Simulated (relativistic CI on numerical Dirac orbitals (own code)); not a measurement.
**Radial parameters of Cm XLVII**

Computed by Dirac-Coulomb-Breit CI, KLI orbitals optimised for each configuration, QED by a radiative potential, unscaled Slater integrals (own radial code, finite nucleus).

Slater integrals F^k, G^k are unscaled and averaged over j, outside the closed core [Ar] 3d10; ζ comes from projecting the Hamiltonian with its Breit term on Σ l·s of the shell.

- 4s2 4p6 4d10 4f4: F^2(4f,4f) = 372790, F^4(4f,4f) = 244450, F^6(4f,4f) = 179250, ζ(4f) = 42310 cm⁻¹; <r>(4f) = 0.2852, <r^2>(4f) = 0.09242 (bohr units).
- 4s2 4p6 4d10 4f3 5s: F^2(4f,4f) = 375240, F^4(4f,4f) = 246140, F^6(4f,4f) = 180530, ζ(4f) = 42956, G^3(4f,5s) = 48409 cm⁻¹; <r>(4f) = 0.2836, <r^2>(4f) = 0.09136, <r>(5s) = 0.5093, <r^2>(5s) = 0.2899 (bohr units).
- 4s2 4p5 4d10 4f5: ζ(4p) = 1.8001e+06, F^2(4f,4f) = 372240, F^4(4f,4f) = 244060, F^6(4f,4f) = 178960, F^2(4p,4f) = 334780, G^2(4p,4f) = 264120, G^4(4p,4f) = 194050, ζ(4f) = 41917 cm⁻¹; <r>(4p) = 0.3023, <r^2>(4p) = 0.104, <r>(4f) = 0.2856, <r^2>(4f) = 0.09266 (bohr units).

Averages of the first 10 configurations, taken without configuration mixing, which lowers the lowest level and can move excited configurations by several eV; other configurations of the list can lie among them:

```json
{"Configuration": "4s2 4p6 4d10 4f4", "Parity": "even", "States": "1001", "Average energy above the lowest level (eV)": "52.6"}
{"Configuration": "4s2 4p6 4d10 4f3 5s", "Parity": "odd", "States": "728", "Average energy above the lowest level (eV)": "487.6"}
{"Configuration": "4s2 4p5 4d10 4f5", "Parity": "even", "States": "12012", "Average energy above the lowest level (eV)": "858.2"}
{"Configuration": "4s2 4p6 4d10 4f2 5s2", "Parity": "even", "States": "91", "Average energy above the lowest level (eV)": "939.2"}
{"Configuration": "4s 4p6 4d10 4f5", "Parity": "odd", "States": "4004", "Average energy above the lowest level (eV)": "1262.7"}
{"Configuration": "4s2 4p6 4d10 4f2 5s 5p", "Parity": "odd", "States": "1092", "Average energy above the lowest level (eV)": "1103.1"}
{"Configuration": "4s2 4p6 4d10 4f3 5d", "Parity": "odd", "States": "3640", "Average energy above the lowest level (eV)": "839.2"}
{"Configuration": "4s2 4p6 4d10 4f2 5p2", "Parity": "even", "States": "1365", "Average energy above the lowest level (eV)": "1275.4"}
{"Configuration": "4s2 4p6 4d9 4f3 5s2", "Parity": "odd", "States": "3640", "Average energy above the lowest level (eV)": "1302.4"}
{"Configuration": "4s2 4p6 4d10 4f3 6s", "Parity": "odd", "States": "728", "Average energy above the lowest level (eV)": "1181.7"}
```

Time and hardware: the run behind this took 1.4 s (wall time) on one thread (processor not recorded).
